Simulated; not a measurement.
```yaml
crystal:
  periodic: [false, false, false]
  atoms:
    - {symbol: Be, position_ang: [0.578883, 2.477360, 1.019057]}
    - {symbol: S, position_ang: [0.639368, 3.177813, -0.744554]}
    - {symbol: Be, position_ang: [-0.934875, 2.248647, -1.257862]}
    - {symbol: S, position_ang: [-2.500502, 1.300736, -1.762708]}
    - {symbol: Be, position_ang: [-1.506277, -0.232715, -2.276351]}
    - {symbol: S, position_ang: [-0.503080, -1.769053, -2.763099]}
    - {symbol: Be, position_ang: [-0.590660, -2.476418, -1.003890]}
    - {symbol: S, position_ang: [-0.664638, -3.154610, 0.767265]}
    - {symbol: Be, position_ang: [0.927515, -2.245166, 1.257482]}
    - {symbol: S, position_ang: [2.508568, -1.307129, 1.729599]}
    - {symbol: Be, position_ang: [1.525714, 0.226975, 2.261969]}
    - {symbol: S, position_ang: [0.519994, 1.753549, 2.773090]}
basis:
  gaussian: {orbitals: def2-TZVPD}
total_charge: -1
magnetization: {spin_polarized: true, initial_magnetization: 1}
hamiltonian: {xc: pbe0, dispersion: d4}
scf: {omitted_lower_state_checks: [starts]}
output: {orbitals: {seedname: orbitals}}
```

```sh
$ dft run in.yaml --threads 4 --pin off --events-out ev --progress --plain --max-ram 4787MiB
```

Problem. Does this run fit into the memory that it is given?

Solution. No. It has 408 basis functions, and the program plans for 6 GiB where 5 GiB are given.

Run time: the PBE0-D4/def2-TZVPD single point behind this (12 atoms in its input) lasted 8.5 s of wall time on 4 threads of Arm Neoverse V2. The host was shared with other jobs. The program was a development build.
